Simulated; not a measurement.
Reaction (isomerisation): `N[C]1(F)[CH2][GeH2]1` → `C=C[NH][GeH2][F]`

Gas-phase electronic energies from the program, PBE0-D4/def2-TZVP geometries. CCSD(T)/CBS is the MP2 limit (def2-TZVPP, def2-QZVPP) plus CCSD(T) − MP2 in def2-TZVPP, frozen cores. DFT in def2-TZVPP. For Ge outer-core shells are correlated without core-valence functions, which leaves a few kJ/mol of doubt a bond. Scalar relativity is left out up to krypton. Each species was taken in one conformer, which may not be the lowest.

| level | ΔE (kcal/mol) | difference from CCSD(T)/CBS |
| --- | --- | --- |
| r2SCAN-D4 | -48.7 | 1.5 |
| PBE0-D4 | -46.4 | 3.8 |
| MP2/def2-TZVPP | -51.8 | -1.6 |
| CCSD/def2-TZVPP | -52.8 | -2.6 |
| CCSD(T)/def2-TZVPP | -51.6 | -1.4 |
| HF/def2-QZVPP | -64.3 | -14.1 |
| MP2/def2-QZVPP | -51.3 | -1.1 |
| HF/CBS(def2) | -64.4 | -14.2 |
| MP2/CBS(def2) | -50.4 | -0.2 |
| CCSD/CBS(def2) | -51.5 | -1.3 |
| CCSD(T)/CBS | -50.2 | 0 |

Largest T1 diagnostic among the species: 0.012.

In def2-TZVPP, CCSD(T) changes the Hartree–Fock value by +11.9 kcal/mol (the triples alone add +1.2 kcal/mol) and MP2 changes it by +11.8 kcal/mol. From PBE to PBE0 (25 % exact exchange), in def2-TZVPP and without D4, ΔE moves by −1.3 kcal/mol.

CCSD(T)/CBS has its own doubt, a few kJ/mol and more with outer-core shells, so smaller differences from it don't rank the levels.

Wall-clock times of runs on species here (11 atoms): PBE0-D4/def2-TZVPP single point (2 runs), 3 to 3.7 s each; r2SCAN-D4/def2-TZVPP single point (2 runs), 4.8 to 6 s each; PBE0-D4/def2-TZVP relaxation (2 runs), 29 to 32 s each; CCSD(T)/def2-TZVPP single point (2 runs), 3.9 to 5.2 min each. They ran on 4 threads of Arm Neoverse V1 or Arm Neoverse V2. The hosts were shared, and the program was a development build.
